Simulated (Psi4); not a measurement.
The Psi4 input, for the cyclopropen-1-yl anion with one C–H bond of its CH₂ group stretched to 1.5 times its relaxed length:
```
memory 2 GB

molecule mol {
-1 1
C     0.015184   -0.052156    0.806927
C     0.003588   -0.766783   -0.607575
C    -0.019757    0.561525   -0.527661
H     0.935761   -0.000041    1.428440
H    -1.333963   -0.024856    1.787278
H    -0.045601    1.578483   -0.919078
}

set {
  basis def2-svp
  reference rhf
  stability_analysis check
  scf_type pk
}

energy('scf')
print_variables()
```

**Question.** What is the computed total energy (HF/def2-SVP run with Psi4)?

**Answer.** -115.0249 Eh

**Question.** Predict the number of basis functions from HF/def2-SVP.

**Answer.** 57

**Question.** What is the nuclear repulsion energy, which depends only on the geometry?

**Answer.** 55.2485 Eh

A gas-phase anion may not be bound at this level; its values then depend on the basis.
